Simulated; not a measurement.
## Nudged elastic band run: C$_{3}$H$_{6}$AlN

input.yaml

```yaml
crystal:
  periodic: [false, false, false]
  atoms:
    - { symbol: C, position_ang: [-0.860108, 2.038532, 0.003729] }
    - { symbol: C, position_ang: [-0.473437, 0.789603, 0.132222] }
    - { symbol: C, position_ang: [0.000353, -0.441431, 0.242479] }
    - { symbol: "N", position_ang: [-0.53398, -1.428551, 1.120266] }
    - { symbol: Al, position_ang: [1.577779, -0.756637, -0.881784] }
    - { symbol: H, position_ang: [-1.55834, 2.355821, -0.776576] }
    - { symbol: H, position_ang: [-0.506443, 2.825457, 0.676884] }
    - { symbol: H, position_ang: [-1.507674, -1.266392, 1.389363] }
    - { symbol: H, position_ang: [-0.418407, -2.383488, 0.78034] }
    - { symbol: H, position_ang: [2.234745, 0.466316, -1.647972] }
    - { symbol: H, position_ang: [2.110712, -2.256231, -1.018451] }
basis:
  gaussian: { orbitals: def2-mTZVP }
hamiltonian:
  xc: blyp
  dispersion: d4
neb:
  order_check: false
  images: 7
  f_tol: 0.03
  max_iterations: 60
  final_atoms:
    - { symbol: C, position_ang: [-0.84782609, 1.71078673, 0.05305477] }
    - { symbol: C, position_ang: [-1.05258682, 0.46815376, 0.52443514] }
    - { symbol: C, position_ang: [-0.15501677, -0.67836086, 0.29320249] }
    - { symbol: "N", position_ang: [-0.51498897, -1.80755963, 0.83862687] }
    - { symbol: Al, position_ang: [1.53661607, -0.59945767, -0.78657012] }
    - { symbol: H, position_ang: [-1.54766276, 2.51975387, 0.25750034] }
    - { symbol: H, position_ang: [0.02220314, 1.9687284, -0.55199409] }
    - { symbol: H, position_ang: [-1.93776609, 0.24756483, 1.12954068] }
    - { symbol: H, position_ang: [0.16458925, -2.56186177, 0.63333888] }
    - { symbol: H, position_ang: [2.1123697, 0.68113655, -1.54162532] }
    - { symbol: H, position_ang: [2.28526933, -2.00588522, -0.82900964] }
  initial_path:
    images:
      - { positions_ang: [[-0.860108, 2.038532, 0.003729], [-0.473437, 0.789603, 0.132222], [0.000353, -0.441431, 0.242479], [-0.53398, -1.428551, 1.120266], [1.577779, -0.756637, -0.881784], [-1.55834, 2.355821, -0.776576], [-0.506443, 2.825457, 0.676884], [-1.507674, -1.266392, 1.389363], [-0.418407, -2.383488, 0.78034], [2.234745, 0.466316, -1.647972], [2.110712, -2.256231, -1.018451]] }
      - { positions_ang: [[-0.88320791, 2.00416425, 0.04586895], [-0.48712295, 0.77472755, 0.13824606], [-0.01961783, -0.4510596, 0.21669578], [-0.56597124, -1.4513325, 1.04560292], [1.59337261, -0.77950397, -0.86639489], [-1.6505034, 2.31061334, -0.41230617], [-0.49179849, 2.80378712, 0.42024742], [-1.44687846, -1.02400333, 1.21342413], [-0.40068374, -2.40914902, 0.80186474], [2.27624745, 0.43661466, -1.61879165], [2.14136396, -2.2718595, -0.96395729]] }
      - { positions_ang: [[-0.90630782, 1.9697965, 0.0880089], [-0.5008089, 0.7598521, 0.14427012], [-0.03958867, -0.4606882, 0.19091257], [-0.59796248, -1.47411401, 0.97093984], [1.60896622, -0.80237094, -0.85100578], [-1.7426668, 2.26540569, -0.04803634], [-0.47715397, 2.78211725, 0.16361084], [-1.38608292, -0.78161466, 1.03748527], [-0.38296048, -2.43481005, 0.82338948], [2.31774989, 0.40691332, -1.58961131], [2.17201593, -2.28748801, -0.90946358]] }
      - { positions_ang: [[-0.92940773, 1.93542875, 0.13014885], [-0.51449485, 0.74497666, 0.15029417], [-0.0595595, -0.47031679, 0.16512935], [-0.62995372, -1.49689551, 0.89627676], [1.62455984, -0.82523791, -0.83561668], [-1.8348302, 2.22019803, 0.31623349], [-0.46250946, 2.76044737, -0.09302574], [-1.32528738, -0.539226, 0.8615464], [-0.36523722, -2.46047107, 0.84491422], [2.35925234, 0.37721198, -1.56043096], [2.20266789, -2.30311651, -0.85496987]] }
      - { positions_ang: [[-0.95250764, 1.901061, 0.1722888], [-0.52818079, 0.73010121, 0.15631823], [-0.07953033, -0.47994539, 0.13934614], [-0.66194496, -1.51967702, 0.82161368], [1.64015345, -0.84810489, -0.82022757], [-1.92699361, 2.17499038, 0.68050332], [-0.44786495, 2.7387775, -0.34966232], [-1.26449184, -0.29683733, 0.68560754], [-0.34751396, -2.48613209, 0.86643895], [2.40075478, 0.34751064, -1.53125061], [2.23331986, -2.31874501, -0.80047616]] }
      - { positions_ang: [[-0.92633725, 1.85349243, 0.14248029], [-0.6592823, 0.66461435, 0.24834746], [-0.09840194, -0.52954926, 0.17781022], [-0.62520596, -1.59164767, 0.82586698], [1.6142691, -0.78594308, -0.81181321], [-1.83216089, 2.26118125, 0.57475258], [-0.33034793, 2.54626523, -0.40024526], [-1.4328104, -0.16073679, 0.79659082], [-0.21948816, -2.50506451, 0.80816394], [2.32865851, 0.43091712, -1.53384429], [2.24630722, -2.24053006, -0.80760953]] }
      - { positions_ang: [[-0.90016686, 1.80592387, 0.11267179], [-0.79038381, 0.59912748, 0.34037669], [-0.11727355, -0.57915313, 0.21627431], [-0.58846697, -1.66361832, 0.83012027], [1.58838476, -0.72378128, -0.80339885], [-1.73732818, 2.34737212, 0.46900183], [-0.2128309, 2.35375295, -0.4508282], [-1.60112897, -0.02463625, 0.90757411], [-0.09146236, -2.52399693, 0.74988892], [2.25656224, 0.5143236, -1.53643797], [2.25929459, -2.16231512, -0.8147429]] }
      - { positions_ang: [[-0.87399647, 1.7583553, 0.08286328], [-0.92148532, 0.53364062, 0.43240591], [-0.13614516, -0.62875699, 0.2547384], [-0.55172797, -1.73558898, 0.83437357], [1.56250042, -0.66161948, -0.79498448], [-1.64249547, 2.433563, 0.36325109], [-0.09531388, 2.16124068, -0.50141115], [-1.76944753, 0.11146429, 1.0185574], [0.03656345, -2.54292935, 0.6916139], [2.18446597, 0.59773007, -1.53903164], [2.27228196, -2.08410017, -0.82187627]] }
      - { positions_ang: [[-0.84782609, 1.71078673, 0.05305477], [-1.05258682, 0.46815376, 0.52443514], [-0.15501677, -0.67836086, 0.29320249], [-0.51498897, -1.80755963, 0.83862687], [1.53661607, -0.59945767, -0.78657012], [-1.54766276, 2.51975387, 0.25750034], [0.02220314, 1.9687284, -0.55199409], [-1.93776609, 0.24756483, 1.12954068], [0.16458925, -2.56186177, 0.63333888], [2.1123697, 0.68113655, -1.54162532], [2.28526933, -2.00588522, -0.82900964]] }
```

Run as:

```bash
$ dft run input.yaml --threads 2 --pin off --max-ram 3072MiB --backend cpu --events-out ev --progress --plain --runs-dir out
```

Output, in part (warnings, iteration lines):

```
NEB end point (image 0): max|allowed force component| = 1.431e-2 eV/Å (the criterion of neb.relax_end_points is 1.000e-2)
NEB end point (image 8): max|allowed force component| = 1.095e-2 eV/Å (the criterion of neb.relax_end_points is 1.000e-2)
NEB iter   1: max|band force component| = 1.206e1 eV/Å  barrier→ = 5.2613 eV  barrier← = 5.5973 eV  Δτ_max = 0.1947 Å  (314 SCF iters)
NEB iter   2: max|band force component| = 4.759e0 eV/Å  barrier→ = 3.6936 eV  barrier← = 4.0296 eV  Δτ_max = 0.1999 Å  (268 SCF iters)
NEB iter   3: max|band force component| = 2.949e0 eV/Å  barrier→ = 2.3282 eV  barrier← = 2.6642 eV  Δτ_max = 0.1962 Å  (249 SCF iters)
NEB iter   4: max|band force component| = 1.554e0 eV/Å  barrier→ = 2.5694 eV  barrier← = 2.9054 eV  Δτ_max = 0.2000 Å  (229 SCF iters)
NEB iter   5: max|band force component| = 1.648e0 eV/Å  barrier→ = 2.4930 eV  barrier← = 2.8290 eV  Δτ_max = 0.0995 Å  (232 SCF iters)
NEB iter   6: max|band force component| = 8.588e-1 eV/Å  barrier→ = 2.4974 eV  barrier← = 2.8334 eV  Δτ_max = 0.1000 Å  (224 SCF iters)
NEB iter   7: max|band force component| = 1.323e0 eV/Å  barrier→ = 2.5073 eV  barrier← = 2.8433 eV  Δτ_max = 0.0502 Å  (224 SCF iters)
NEB iter   8: max|band force component| = 1.362e0 eV/Å  barrier→ = 2.4870 eV  barrier← = 2.8230 eV  CI = image 4  Δτ_max = 0.1000 Å  (226 SCF iters)
NEB iter   9: max|band force component| = 5.764e-1 eV/Å  barrier→ = 2.5183 eV  barrier← = 2.8543 eV  CI = image 4  Δτ_max = 0.1996 Å  (223 SCF iters)
NEB iter  10: max|band force component| = 1.193e0 eV/Å  barrier→ = 2.4865 eV  barrier← = 2.8225 eV  CI = image 4  Δτ_max = 0.0996 Å  (229 SCF iters)
NEB iter  11: max|band force component| = 1.169e0 eV/Å  barrier→ = 2.4576 eV  barrier← = 2.7936 eV  CI = image 4  Δτ_max = 0.0501 Å  (228 SCF iters)
NEB iter  12: max|band force component| = 6.218e-1 eV/Å  barrier→ = 2.4469 eV  barrier← = 2.7830 eV  CI = image 4  Δτ_max = 0.1001 Å  (229 SCF iters)
NEB iter  13: max|band force component| = 7.017e-1 eV/Å  barrier→ = 2.4266 eV  barrier← = 2.7626 eV  CI = image 4  Δτ_max = 0.0501 Å  (222 SCF iters)
NEB iter  14: max|band force component| = 5.133e-1 eV/Å  barrier→ = 2.4172 eV  barrier← = 2.7533 eV  CI = image 4  Δτ_max = 0.0504 Å  (228 SCF iters)
NEB iter  15: max|band force component| = 8.434e-1 eV/Å  barrier→ = 2.4085 eV  barrier← = 2.7446 eV  CI = image 4  Δτ_max = 0.0250 Å  (228 SCF iters)
NEB iter  16: max|band force component| = 3.574e-1 eV/Å  barrier→ = 2.4045 eV  barrier← = 2.7405 eV  CI = image 4  Δτ_max = 0.0502 Å  (225 SCF iters)
NEB iter  17: max|band force component| = 3.178e-1 eV/Å  barrier→ = 2.3971 eV  barrier← = 2.7331 eV  CI = image 4  Δτ_max = 0.1003 Å  (229 SCF iters)
NEB iter  18: max|band force component| = 6.210e-1 eV/Å  barrier→ = 2.3843 eV  barrier← = 2.7204 eV  CI = image 4  Δτ_max = 0.0502 Å  (224 SCF iters)
NEB iter  19: max|band force component| = 5.052e-1 eV/Å  barrier→ = 2.3789 eV  barrier← = 2.7150 eV  CI = image 4  Δτ_max = 0.0251 Å  (232 SCF iters)
NEB iter  20: max|band force component| = 2.482e-1 eV/Å  barrier→ = 2.3764 eV  barrier← = 2.7125 eV  CI = image 4  Δτ_max = 0.0500 Å  (233 SCF iters)
NEB iter  21: max|band force component| = 3.806e-1 eV/Å  barrier→ = 2.3719 eV  barrier← = 2.7079 eV  CI = image 4  Δτ_max = 0.0251 Å  (229 SCF iters)
NEB iter  22: max|band force component| = 5.113e-1 eV/Å  barrier→ = 2.3696 eV  barrier← = 2.7056 eV  CI = image 4  Δτ_max = 0.0125 Å  (226 SCF iters)
NEB iter  23: max|band force component| = 1.807e-1 eV/Å  barrier→ = 2.3686 eV  barrier← = 2.7046 eV  CI = image 4  Δτ_max = 0.0250 Å  (227 SCF iters)
NEB iter  24: max|band force component| = 2.147e-1 eV/Å  barrier→ = 2.3665 eV  barrier← = 2.7025 eV  CI = image 4  Δτ_max = 0.0125 Å  (223 SCF iters)
NEB iter  25: max|band force component| = 3.784e-1 eV/Å  barrier→ = 2.3655 eV  barrier← = 2.7016 eV  CI = image 4  Δτ_max = 0.0063 Å  (226 SCF iters)
NEB iter  26: max|band force component| = 1.616e-1 eV/Å  barrier→ = 2.3650 eV  barrier← = 2.7011 eV  CI = image 4  Δτ_max = 0.0125 Å  (209 SCF iters)
NEB iter  27: max|band force component| = 1.678e-1 eV/Å  barrier→ = 2.3641 eV  barrier← = 2.7002 eV  CI = image 4  Δτ_max = 0.0063 Å  (227 SCF iters)
NEB iter  28: max|band force component| = 1.552e-1 eV/Å  barrier→ = 2.3637 eV  barrier← = 2.6997 eV  CI = image 4  Δτ_max = 0.0063 Å  (217 SCF iters)
NEB iter  29: max|band force component| = 1.532e-1 eV/Å  barrier→ = 2.3632 eV  barrier← = 2.6993 eV  CI = image 4  Δτ_max = 0.0125 Å  (208 SCF iters)
NEB iter  30: max|band force component| = 1.493e-1 eV/Å  barrier→ = 2.3623 eV  barrier← = 2.6984 eV  CI = image 4  Δτ_max = 0.0125 Å  (225 SCF iters)
NEB iter  31: max|band force component| = 1.455e-1 eV/Å  barrier→ = 2.3615 eV  barrier← = 2.6975 eV  CI = image 4  Δτ_max = 0.0125 Å  (222 SCF iters)
NEB iter  32: max|band force component| = 2.410e-1 eV/Å  barrier→ = 2.3606 eV  barrier← = 2.6967 eV  CI = image 4  Δτ_max = 0.0063 Å  (224 SCF iters)
NEB iter  33: max|band force component| = 1.397e-1 eV/Å  barrier→ = 2.3602 eV  barrier← = 2.6963 eV  CI = image 4  Δτ_max = 0.0125 Å  (206 SCF iters)
NEB iter  34: max|band force component| = 1.359e-1 eV/Å  barrier→ = 2.3594 eV  barrier← = 2.6955 eV  CI = image 4  Δτ_max = 0.0251 Å  (226 SCF iters)
NEB iter  35: max|band force component| = 3.793e-1 eV/Å  barrier→ = 2.3579 eV  barrier← = 2.6940 eV  CI = image 4  Δτ_max = 0.0126 Å  (224 SCF iters)
NEB iter  36: max|band force component| = 1.254e-1 eV/Å  barrier→ = 2.3572 eV  barrier← = 2.6932 eV  CI = image 4  Δτ_max = 0.0250 Å  (226 SCF iters)
NEB iter  37: max|band force component| = 3.085e-1 eV/Å  barrier→ = 2.3558 eV  barrier← = 2.6918 eV  CI = image 4  Δτ_max = 0.0125 Å  (222 SCF iters)
NEB iter  38: max|band force component| = 2.074e-1 eV/Å  barrier→ = 2.3551 eV  barrier← = 2.6911 eV  CI = image 4  Δτ_max = 0.0063 Å  (225 SCF iters)
NEB iter  39: max|band force component| = 1.145e-1 eV/Å  barrier→ = 2.3547 eV  barrier← = 2.6908 eV  CI = image 4  Δτ_max = 0.0125 Å  (182 SCF iters)
NEB iter  40: max|band force component| = 1.114e-1 eV/Å  barrier→ = 2.3540 eV  barrier← = 2.6901 eV  CI = image 4  Δτ_max = 0.0125 Å  (225 SCF iters)
NEB iter  41: max|band force component| = 2.352e-1 eV/Å  barrier→ = 2.3534 eV  barrier← = 2.6894 eV  CI = image 4  Δτ_max = 0.0063 Å  (226 SCF iters)
NEB iter  42: max|band force component| = 1.066e-1 eV/Å  barrier→ = 2.3531 eV  barrier← = 2.6891 eV  CI = image 4  Δτ_max = 0.0125 Å  (190 SCF iters)
NEB iter  43: max|band force component| = 1.035e-1 eV/Å  barrier→ = 2.3524 eV  barrier← = 2.6885 eV  CI = image 4  Δτ_max = 0.0250 Å  (224 SCF iters)
NEB iter  44: max|band force component| = 1.986e-1 eV/Å  barrier→ = 2.3512 eV  barrier← = 2.6872 eV  CI = image 4  Δτ_max = 0.0126 Å  (223 SCF iters)
NEB iter  45: max|band force component| = 9.441e-2 eV/Å  barrier→ = 2.3506 eV  barrier← = 2.6866 eV  CI = image 4  Δτ_max = 0.0250 Å  (214 SCF iters)
NEB iter  46: max|band force component| = 3.846e-1 eV/Å  barrier→ = 2.3494 eV  barrier← = 2.6854 eV  CI = image 4  Δτ_max = 0.0125 Å  (225 SCF iters)
NEB iter  47: max|band force component| = 1.477e-1 eV/Å  barrier→ = 2.3489 eV  barrier← = 2.6849 eV  CI = image 4  Δτ_max = 0.0125 Å  (223 SCF iters)
NEB iter  48: max|band force component| = 8.429e-2 eV/Å  barrier→ = 2.3483 eV  barrier← = 2.6843 eV  CI = image 4  Δτ_max = 0.0251 Å  (216 SCF iters)
NEB iter  49: max|band force component| = 3.440e-1 eV/Å  barrier→ = 2.3473 eV  barrier← = 2.6833 eV  CI = image 4  Δτ_max = 0.0127 Å  (224 SCF iters)
NEB iter  50: max|band force component| = 1.347e-1 eV/Å  barrier→ = 2.3468 eV  barrier← = 2.6828 eV  CI = image 4  Δτ_max = 0.0250 Å  (211 SCF iters)
NEB iter  51: max|band force component| = 7.916e-2 eV/Å  barrier→ = 2.3458 eV  barrier← = 2.6818 eV  CI = image 4  Δτ_max = 0.0254 Å  (225 SCF iters)
NEB iter  52: max|band force component| = 6.024e-1 eV/Å  barrier→ = 2.3448 eV  barrier← = 2.6809 eV  CI = image 4  Δτ_max = 0.0125 Å  (225 SCF iters)
NEB iter  53: max|band force component| = 3.752e-1 eV/Å  barrier→ = 2.3444 eV  barrier← = 2.6804 eV  CI = image 4  Δτ_max = 0.0250 Å  (227 SCF iters)
NEB iter  54: max|band force component| = 2.251e-1 eV/Å  barrier→ = 2.3435 eV  barrier← = 2.6796 eV  CI = image 4  Δτ_max = 0.0250 Å  (225 SCF iters)
NEB iter  55: max|band force component| = 2.865e-1 eV/Å  barrier→ = 2.3428 eV  barrier← = 2.6788 eV  CI = image 4  Δτ_max = 0.0126 Å  (227 SCF iters)
NEB iter  56: max|band force component| = 1.448e-1 eV/Å  barrier→ = 2.3424 eV  barrier← = 2.6784 eV  CI = image 4  Δτ_max = 0.0125 Å  (225 SCF iters)
NEB iter  57: max|band force component| = 5.063e-2 eV/Å  barrier→ = 2.3420 eV  barrier← = 2.6780 eV  CI = image 4  Δτ_max = 0.0125 Å  (215 SCF iters)
NEB iter  58: max|band force component| = 1.915e-1 eV/Å  barrier→ = 2.3416 eV  barrier← = 2.6777 eV  CI = image 4  Δτ_max = 0.0063 Å  (227 SCF iters)
NEB iter  59: max|band force component| = 4.951e-2 eV/Å  barrier→ = 2.3415 eV  barrier← = 2.6775 eV  CI = image 4  Δτ_max = 0.0125 Å  (193 SCF iters)
NEB iter  60: max|band force component| = 1.007e-1 eV/Å  barrier→ = 2.3411 eV  barrier← = 2.6771 eV  CI = image 4  Δτ_max = 0.0063 Å  (215 SCF iters)
Error: NEB band did not converge after 60 iterations: max|band force component| = 1.01e-1 eV/Å (threshold 3.0e-2); raise `neb.max_iterations` in a new run, which can start from the last band evaluated (`neb.initial_path`, with `crystal.atoms` and `neb.final_atoms` set to its first and last images), …
```

It did not converge within its limit. The band didn't meet its force threshold, so its energies are provisional: the largest band force was still 0.10 eV/Å, and over the last iterations the top stayed at 2.34 eV. The orbitals stay closed-shell, which can raise the energy where a bond breaks towards radicals; this wasn't checked here.

Final band (atoms are numbered from 1 in the order of the input):

```json
{"image": "0", "path coordinate (Å)": "0.00", "energy (eV)": "0.00", "N4–H8 (Å)": "1.02", "C2–H8 (Å)": "2.62"}
{"image": "1", "path coordinate (Å)": "0.96", "energy (eV)": "0.02", "N4–H8 (Å)": "1.02", "C2–H8 (Å)": "2.63"}
{"image": "2", "path coordinate (Å)": "1.93", "energy (eV)": "0.05", "N4–H8 (Å)": "1.02", "C2–H8 (Å)": "2.61"}
{"image": "3", "path coordinate (Å)": "2.89", "energy (eV)": "0.60", "N4–H8 (Å)": "1.03", "C2–H8 (Å)": "2.38"}
{"image": "4", "path coordinate (Å)": "3.85", "energy (eV)": "2.34", "N4–H8 (Å)": "1.28", "C2–H8 (Å)": "1.62"}
{"image": "5", "path coordinate (Å)": "4.60", "energy (eV)": "0.25", "N4–H8 (Å)": "1.97", "C2–H8 (Å)": "1.12"}
{"image": "6", "path coordinate (Å)": "5.35", "energy (eV)": "-0.29", "N4–H8 (Å)": "2.50", "C2–H8 (Å)": "1.09"}
{"image": "7", "path coordinate (Å)": "6.10", "energy (eV)": "-0.32", "N4–H8 (Å)": "2.52", "C2–H8 (Å)": "1.09"}
{"image": "8", "path coordinate (Å)": "6.85", "energy (eV)": "-0.34", "N4–H8 (Å)": "2.52", "C2–H8 (Å)": "1.09"}
```

The run took 11 min on 2 threads of Intel(R) Xeon(R) Platinum 8488C (Sapphire Rapids), on a shared host, peak memory 0.17 GiB.
